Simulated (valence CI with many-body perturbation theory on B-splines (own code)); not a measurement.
# Level structure of Lr XXXIII

Calculated by valence CI with perturbative core correlation (CI+MBPT): three valence electrons over a frozen Dirac-Fock core [Xe] 4f14, radial functions for each j: 9 s, 9 p, 10 d, 8 f, 5 g, 3 h, 1 i, with the one-electron correlation potential Σ1, the two-electron term Σ2, the three-electron term Σ3, Breit, model QED; selected CI, second order for the rest (own B-spline code, finite nucleus).

No measured spectrum was set against this ion. As an estimate, large intervals hold to a few tenths of a per cent, small ones and those within an open d or f shell to about a per cent. Only levels of the ground parity were solved; by the run's estimate the other parity begins above the list, which can be wrong where configurations are misplaced.

Levels 1 to 19 of 19, with energies above the lowest level, (5d3/2^3) J=3/2. "Leading %" is the weight of the configuration and term that name the level; weights of strongly mixed levels are sums over their largest components and can fall short. In the jj column 3d3/2^4 stands for four electrons in 3d with j = 3/2.

| No. | Configuration | Term | J | E (cm⁻¹) | Leading % | g | Leading jj |
| --- | --- | --- | --- | --- | --- | --- | --- |
| 1 | 5d3 | 4F | 3/2 | 0 | 43 | 0.738 | 5d3/2^3 (99 %) |
| 2 | 5d3 | 4F | 5/2 | 170920 | 81 | 1.061 | 5d3/2^2 5d5/2 (99 %) |
| 3 | 5d3 | 4P | 3/2 | 183000 | 38 | 1.172 | 5d3/2^2 5d5/2 (99 %) |
| 4 | 5d3 | 2G | 7/2 | 194790 | 50 | 1.041 | 5d3/2^2 5d5/2 (98 %) |
| 5 | 5d3 | 2H | 9/2 | 195060 | 48 | 1.035 | 5d3/2^2 5d5/2 (100 %) |
| 6 | 5d3 | 4P | 1/2 | 195240 | 57 | 1.808 | 5d3/2^2 5d5/2 (100 %) |
| 7 | 5d3 | 2D | 5/2 | 246290 | 47 | 1.230 | 5d3/2^2 5d5/2 (97 %) |
| 8 | 5d3 | 4F | 7/2 | 362040 | 69 | 1.134 | 5d3/2 5d5/2^2 (99 %) |
| 9 | 5d3 | 4F | 9/2 | 373760 | 49 | 1.137 | 5d3/2 5d5/2^2 (99 %) |
| 10 | 5d3 | 4P | 3/2 | 382380 | 40 | 1.113 | 5d3/2 5d5/2^2 (100 %) |
| 11 | 5d3 | 2P | 1/2 | 388890 | 57 | 1.523 | 5d3/2 5d5/2^2 (100 %) |
| 12 | 5d3 | 4P | 5/2 | 390500 | 45 | 1.319 | 5d3/2 5d5/2^2 (98 %) |
| 13 | 5d3 | 2H | 11/2 | 395030 | 100 | 1.088 | 5d3/2 5d5/2^2 (100 %) |
| 14 | 5d3 | 2D | 5/2 | 411770 | 45 | 1.087 | 5d3/2 5d5/2^2 (99 %) |
| 15 | 5d3 | 2F | 7/2 | 412630 | 77 | 1.087 | 5d3/2 5d5/2^2 (99 %) |
| 16 | 5d3 | 2D | 3/2 | 456250 | 82 | 0.870 | 5d3/2 5d5/2^2 (98 %) |
| 17 | 5d3 | 2G | 9/2 | 564450 | 49 | 1.173 | 5d5/2^3 (99 %) |
| 18 | 5d3 | 2P | 3/2 | 591960 | 43 | 1.157 | 5d5/2^3 (98 %) |
| 19 | 5d3 | 2D | 5/2 | 614950 | 59 | 1.175 | 5d5/2^3 (98 %) |

The ionisation energy to 5d2 3F_2 of the next ion comes out as 1022.6 eV (NIST: 1020 ± 4 eV (theoretical)). All 19 levels together are meant to be complete up to 639550 cm⁻¹.

Time and hardware: the run behind this took 78 s (wall time) on one thread of Arm Neoverse V1. The host was shared with other jobs, which can slow a run.
